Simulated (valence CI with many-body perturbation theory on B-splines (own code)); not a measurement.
# Th⁸⁺: calculated level list

Level of theory: valence CI with perturbative core correlation (CI+MBPT): four valence electrons over a frozen Dirac-Fock core [Xe] 4f14 5d10, radial functions for each j: 7 s, 7 p, 7 d, 7 f, 4 g, 2 h, with the one-electron correlation potential Σ1 (screened to all orders), the two-electron term Σ2, the three-electron term Σ3, Breit, model QED; selected single and double excitations, second order for the rest, scaled by the run's own slope (own B-spline code, finite nucleus).

No measured spectrum was set against this ion. As an estimate, levels hold to about 250 cm⁻¹ or 0.2 % of their energy and the worst to 1 %, as in measured heavy ions of charge 2 to 7; those with d or f electrons hold less well.

Levels 1 to 33 of 33, with energies above the lowest level, (6s^2 6p1/2^2) J=0. "Leading %" is the weight of the configuration and term that name the level; weights of strongly mixed levels are sums over their largest components and can fall short, so below about 35 % the name and the second component can differ from the true leading terms, or belong to a minority configuration. In the jj column 3d3/2^4 stands for four electrons in 3d with j = 3/2.

| No. | Configuration | Term | J | E (cm⁻¹) | Leading % | Second component | g | Leading jj |
| --- | --- | --- | --- | --- | --- | --- | --- | --- |
| 1 | 6s²6p² | ³P | 0 | 0 | 73 | 26 % 6s²6p² ¹S |  | 6s^2 6p1/2^2 (98 %) |
| 2 | 6s²6p² | ³P | 1 | 73922 | 99 |  | 1.501 | 6s^2 6p1/2 6p3/2 (99 %) |
| 3 | 6s²6p² | ¹D | 2 | 80726 | 59 | 38 % 6s²6p² ³P | 1.195 | 6s^2 6p1/2 6p3/2 (97 %) |
| 4 | 6s²6p² | ³P | 2 | 159990 | 58 | 35 % 6s²6p² ¹D | 1.294 | 6s^2 6p3/2^2 (93 %) |
| 5 | 5f6s²6p | ³G | 3 | 175570 | 70 | 22 % 5f6s²6p ¹F | 0.831 | 5f5/2 6s^2 6p1/2 (98 %) |
| 6 | 6s²6p² | ¹S | 0 | 178530 | 72 | 26 % 6s²6p² ³P |  | 6s^2 6p3/2^2 (97 %) |
| 7 | 5f6s²6p | ³D | 3 | 185340 | 46 | 34 % 5f6s²6p ³F | 1.179 | 5f7/2 6s^2 6p1/2 (98 %) |
| 8 | 5f6s²6p | ³F | 2 | 186080 | 54 | 20 % 5f6s²6p ¹D | 0.858 | 5f5/2 6s^2 6p1/2 (92 %) |
| 9 | 5f6s²6p | ³G | 4 | 187850 | 46 | 29 % 5f6s²6p ³F | 1.097 | 5f7/2 6s^2 6p1/2 (97 %) |
| 10 | 6s6p³ | ⁵S° | 2 | 219470 | 43 | 38 % 6s6p³ ³P° | 1.647 | 6s 6p1/2^2 6p3/2 (90 %) |
| 11 | 6s6p³ | ³D° | 1 | 242130 | 44 | 20 % 6s6p³ ³P° | 0.981 | 6s 6p1/2^2 6p3/2 (86 %) |
| 12 | 5f6s²6p | ¹F | 3 | 256210 | 37 | 34 % 5f6s²6p ³F | 0.961 | 5f5/2 6s^2 6p3/2 (92 %) |
| 13 | 5f6s²6p | ³F | 4 | 260830 | 52 | 44 % 5f6s²6p ³G | 1.156 | 5f5/2 6s^2 6p3/2 (50 %) |
| 14 | 5f6s²6p | ³D | 2 | 263640 | 52 | 38 % 5f6s²6p ³F | 0.959 | 5f5/2 6s^2 6p3/2 (96 %) |
| 15 | 5f6s²6p | ³G | 5 | 265090 | 98 |  | 1.200 | 5f7/2 6s^2 6p3/2 (98 %) |
| 16 | 5f6s²6p | ³D | 3 | 266090 | 51 | 24 % 5f6s²6p ³F | 1.194 | 5f7/2 6s^2 6p3/2 (92 %) |
| 17 | 5f6s²6p | ³D | 1 | 267680 | 98 |  | 0.498 | 5f5/2 6s^2 6p3/2 (98 %) |
| 18 | 5f6s²6p | ¹G | 4 | 273070 | 72 | 17 % 5f6s²6p ³F | 1.046 | 5f7/2 6s^2 6p3/2 (48 %) |
| 19 | 5f6s²6p | ¹D | 2 | 280060 | 66 | 25 % 5f6s²6p ³D | 1.025 | 5f7/2 6s^2 6p3/2 (95 %) |
| 20 | 6s²6p6d | ³F° | 2 | 284740 | 37 | 27 % 6s6p³ ³D° | 1.106 | 6s^2 6p1/2 6d3/2 (44 %) |
| 21 | 6s²6p6d | ³F° | 2 | 285310 | 29 | 22 % 6s6p³ ⁵S° | 1.178 | 6s^2 6p1/2 6d3/2 (46 %) |
| 22 | 6s6p³ | ³D° | 3 | 297090 | 64 | 15 % 6s²6p6d ³D° | 1.283 | 6s 6p1/2 6p3/2^2 (64 %) |
| 23 | 6s²6p6d | ³D° | 1 | 305690 | 50 | 19 % 6s²6p6d ¹P° | 0.925 | 6s^2 6p1/2 6d3/2 (80 %) |
| 24 | 6s²6p6d | ³F° | 3 | 311980 | 35 | 18 % 6s6p³ ³D° | 1.150 | 6s^2 6p1/2 6d5/2 (48 %) |
| 25 | 6s²6p6d | ³P° | 2 | 312970 | 24 | 18 % 6s6p³ ³D° | 1.091 | 6s^2 6p1/2 6d5/2 (51 %) |
| 26 | 6s6p³ | ³P° | 0 | 315740 | 93 | 4 % 6s²6p6d ³P° |  | 6s 6p1/2 6p3/2^2 (93 %) |
| 27 | 5f6s6p² | ⁵G° | 2 | 321050 | 35 | 14 % 5f6s6p² ³F° | 0.798 | 5f5/2 6s 6p1/2^2 (60 %) |
| 28 | 6s6p³ | ³P° | 1 | 324550 | 38 | 27 % 6s6p³ ³D° | 1.221 | 6s 6p1/2 6p3/2^2 (80 %) |
| 29 | 5f6s6p² | ⁵G° | 3 | 326230 | 26 | 15 % 5f6s6p² ³F° | 1.109 | 5f5/2 6s 6p1/2^2 (48 %) |
| 30 | 5f6s6p² | ⁵D° | 4 | 329080 | 27 | 22 % 5f6s6p² ³F° | 1.299 | 5f7/2 6s 6p1/2^2 (90 %) |
| 31 | 6s6p³ | ¹D° | 2 | 330550 | 49 | 8 % 6s6p³ ³D° | 1.046 | 6s 6p1/2 6p3/2^2 (63 %) |
| 32 | 6s6p³ | ³S° | 1 | 332870 | 34 | 24 % 6s6p³ ¹P° | 1.396 | 6s 6p1/2 6p3/2^2 (88 %) |
| 33 | 5f6s6p² | ³G° | 3 | 341050 | 37 | 22 % 5f6s6p² ¹F° | 0.984 | 5f7/2 6s 6p1/2^2 (70 %) |

Where two levels of one J and parity lie close, their mixing, g and order are uncertain.

The ionisation energy to 6s²6p ²P°1/2 of the next ion comes out as 119.16 eV (NIST: 118 ± 2.2 eV (theoretical)). All 33 levels together are meant to be complete up to 343710 cm⁻¹.

The run behind this took 3.4 min of wall time on one thread of Arm Neoverse N1. The host was shared with other jobs.
